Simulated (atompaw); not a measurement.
# gallium: PAW (atompaw) pseudisation with LDA (PW92), scalar-relativistic reference atom.

- Element: Ga (Z = 31)
- Generator: atompaw 4.2.0.5
- Type: PAW
- Functional: LDA (PW92)
- Relativity: scalar-relativistic
- Frozen core: [Ar]
- Valence charge: 13
- Reference configuration: 3d10 4s1.75 4p1.25
- Partial waves: 4s (bound): rc 2.80 bohr; 4s channel at 0.2 Ry: rc 1.90 bohr; 4p (bound): rc 2.80 bohr; 4p channel at 3.75 Ry: rc 2.80 bohr; 3d (bound): rc 0.90 bohr; 3d channel at 2.4 Ry: rc 0.90 bohr
- Local potential: ultrasoft scheme with l = 3 at 0.5 Ry, radius 1.95 bohr
- Core correction: smooth core density matched at 1.70 bohr
- Augmentation charge: gaussian compensation charge, radius 2.80 bohr; PAW radius 2.80 bohr; waves and projectors: custom polynom vanderbiltortho

(1) Estimate the cutoffs (Ry, on a coarse ladder) from which the occupation-weighted sum of valence levels, in a spherical-Bessel basis at the reference potential, stays within 10 and 1 mRy of its value at 400 Ry.

(2) What does a ghost test show?

(3) Is the overlap operator S = 1 + Σ q|β⟩⟨β| positive definite (Bessel basis up to 400 Ry)?

(4) Which valence shell sets the plane-wave cutoff?

## Answers

(1) 200 Ry and over 300 Ry.

(2) No extra level below or beside the all-electron valence levels (s, p, d, f tested).

(3) Yes: its lowest eigenvalue is 0.20 (s channel).

(4) 3d: its level needs 200 Ry to come within 1 mRy, against 6 Ry for 4s.

The atompaw run behind this took 5.4 s (wall time) on one thread (processor not recorded).
